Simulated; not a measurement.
In+, configuration [Kr] 4d10 5s2. All-electron calculation, Dirac Kohn-Sham, PBE, spin-unpolarised, spherical densities, finite nucleus; Fermi nuclear charge, rms radius 4.6156 fm. Program: a radial shooting solver on a logarithmic mesh with Libxc functionals.

X-ray form factor f0, the Fourier transform of the density (f0(0) = 48):

| sin(theta)/lambda (1/angstrom) | f0 (electrons) |
|---|---|
| 0.05 | 47.273 |
| 0.1 | 45.319 |
| 0.15 | 42.642 |
| 0.2 | 39.705 |
| 0.25 | 36.792 |
| 0.3 | 34.041 |
| 0.4 | 29.234 |
| 0.5 | 25.443 |
| 0.6 | 22.578 |
| 0.8 | 18.737 |
| 1 | 16.035 |
| 1.25 | 13.088 |
| 1.5 | 10.517 |
| 2 | 7.120 |

Cost: the calculation behind this took 0.15 s of wall time on one thread (processor not recorded).
